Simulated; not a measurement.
Input:

Input:
```yaml
crystal:
  periodic: [false, false, false]
  atoms:
    - {symbol: Cs, position_ang: [-0.00000000, -0.00000000, -2.98396199]}
    - {symbol: Cs, position_ang: [0.00000000, 0.00000000, 2.98396199]}
basis:
  gaussian:
    orbitals: def2-TZVPD
hamiltonian:
  xc: {name: SVWN5}
```

### Question
Which total energy does the run end on?

### Answer
-40.15670 Eh (SVWN5/def2-TZVPD). The basis has 64 functions, and the def2 effective core potential replaces the inner electrons of Cs.

This state (charge 0, singlet) is run at the geometry of the species with charge 1 and multiplicity 2, as relaxed with B3LYP-D3(BJ)/def2-TZVP.
